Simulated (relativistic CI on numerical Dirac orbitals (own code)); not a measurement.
Electric-dipole lines of Cm41+

Computed by Dirac-Coulomb-Breit CI, orbitals from a KLI potential per configuration, QED by a radiative potential, unscaled Slater integrals (own radial code, finite nucleus).

Configuration list (outside the closed core [Ar] 3d10): 4s2 4p6 4d10 4f9, 4s2 4p6 4d9 4f10, 4s2 4p6 4d10 4f8 5s, 4s2 4p6 4d8 4f11, 4s2 4p6 4d10 4f7 5s2, 4s2 4p6 4d10 4f8 5p, 4s2 4p5 4d10 4f10, 4s2 4p6 4d10 4f8 5d, 4s 4p6 4d10 4f10, 4p6 4d10 4f11, 4s 4p5 4d10 4f11. Levels of other configurations are missing.

| λ vac (nm) | Lower | Upper | A (s⁻¹) | log gf | S velocity/length |
| --- | --- | --- | --- | --- | --- |
| 3.4372 | 4s2 4p6 4d10 4f9 6H°_15/2 [1] | 4s2 4p6 4d10 4f8 5s 6I_17/2 [395] | 3.98e+07 | -3.90 | 0.95 |
| 3.5007 | 4s2 4p6 4d10 4f9 6H°_15/2 [1] | 4s2 4p6 4d10 4f8 5s 4K_17/2 [344] | 1.35e+08 | -3.35 | 2.13 |
| 3.5433 | 4s2 4p6 4d10 4f9 4G°_11/2 [3] | 4s2 4p6 4d10 4f8 5s 2I_13/2 [349] | 2.89e+07 | -4.12 | 2.35 |
| 3.5455 | 4s2 4p6 4d10 4f9 6H°_15/2 [1] | 4s2 4p6 4d10 4f8 5s 4K_17/2 [303] | 2.34e+07 | -4.10 | 2.33 |
| 3.5488 | 4s2 4p6 4d10 4f9 4F°_9/2 [2] | 4s2 4p6 4d10 4f8 5s 4H_11/2 [334] | 3.23e+07 | -4.14 | 4.71 |
| 3.5598 | 4s2 4p6 4d10 4f9 6H°_15/2 [1] | 4s2 4p6 4d10 4f8 5s 2L_17/2 [291] | 1.27e+07 | -4.36 | 3.76 |
| 3.5642 | 4s2 4p6 4d10 4f9 4G°_11/2 [3] | 4s2 4p6 4d10 4f8 5s 4H_13/2 [333] | 3.18e+07 | -4.07 | 1.93 |
| 3.6337 | 4s2 4p6 4d10 4f9 4K°_17/2 [12] | 4s2 4p6 4d9 4f10 6K_19/2 [390] | 1.09e+10 | -1.37 | 1.08 |
| 3.6354 | 4s2 4p6 4d10 4f9 4K°_17/2 [12] | 4s2 4p6 4d10 4f8 5s 2N_19/2 [389] | 4.78e+08 | -2.72 | 1.11 |
| 3.6427 | 4s2 4p6 4d10 4f9 4M°_21/2 [15] | 4s2 4p6 4d9 4f10 6K_19/2 [390] | 9.98e+08 | -2.40 | 0.42 |
| 3.6444 | 4s2 4p6 4d10 4f9 4M°_21/2 [15] | 4s2 4p6 4d10 4f8 5s 2N_19/2 [389] | 4.66e+07 | -3.73 | 0.83 |
| 3.6451 | 4s2 4p6 4d10 4f9 4L°_19/2 [16] | 4s2 4p6 4d9 4f10 6K_19/2 [390] | 7.15e+08 | -2.55 | 0.73 |
| 3.6469 | 4s2 4p6 4d10 4f9 4L°_19/2 [16] | 4s2 4p6 4d10 4f8 5s 2N_19/2 [389] | 3.53e+07 | -3.85 | 0.89 |
| 3.6828 | 4s2 4p6 4d10 4f9 4M°_21/2 [15] | 4s2 4p6 4d9 4f10 6L_21/2 [360] | 3.35e+09 | -1.82 | 0.70 |
| 3.6853 | 4s2 4p6 4d10 4f9 4L°_19/2 [16] | 4s2 4p6 4d9 4f10 6L_21/2 [360] | 5.28e+09 | -1.63 | 1.05 |
| 3.7561 | 4s2 4p6 4d10 4f9 2L°_17/2 [31] | 4s2 4p6 4d9 4f10 6K_19/2 [390] | 1.05e+09 | -2.35 | 1.35 |
| 3.8063 | 4s2 4p6 4d10 4f9 4K°_17/2 [45] | 4s2 4p6 4d9 4f10 6K_19/2 [390] | 6.60e+07 | -3.54 | 0.41 |
| 3.8548 | 4s2 4p6 4d10 4f9 4M°_19/2 [47] | 4s2 4p6 4d9 4f10 6L_21/2 [360] | 5.75e+08 | -2.55 | 0.94 |
| 3.8743 | 4s2 4p6 4d10 4f9 2L°_17/2 [67] | 4s2 4p6 4d9 4f10 6K_19/2 [390] | 8.47e+08 | -2.42 | 0.86 |
| 3.9238 | 4s2 4p6 4d10 4f9 4K°_17/2 [82] | 4s2 4p6 4d9 4f10 6K_19/2 [390] | 7.80e+08 | -2.44 | 1.13 |

Terms are leading LS components. Brackets give the number of a level in order of energy, since labels repeat. The list gives strong lines, with weight on those to low levels, among the lowest 400 of 9462 levels, so that lines to higher ones, which can be the strongest, are missing. Levels whose partners in the same complex of configurations lie outside the list can be far off, and so can their lines. Rates are taken at the computed energies, electric ones in the length gauge. A velocity-to-length ratio far from 1 marks an uncertain rate.

At this charge energies of transitions that change n are usually good to better than 1 %, and those within a shell (Δn = 0) to a few per cent.

**Question.** From the table, what is the radiative lifetime of 4s2 4p6 4d9 4f10 6K_19/2?

**Answer.** The listed rates from this level add up to about 1.53e+10 s⁻¹, 99 % of its decay; with all channels τ = 6.48e-11 s.

LS names give the leading component of a level, which can be under half, so a name can repeat, a term be missing and a line seem to break the LS rules.

The run behind this needed 12 s of wall time on one thread (processor not recorded).
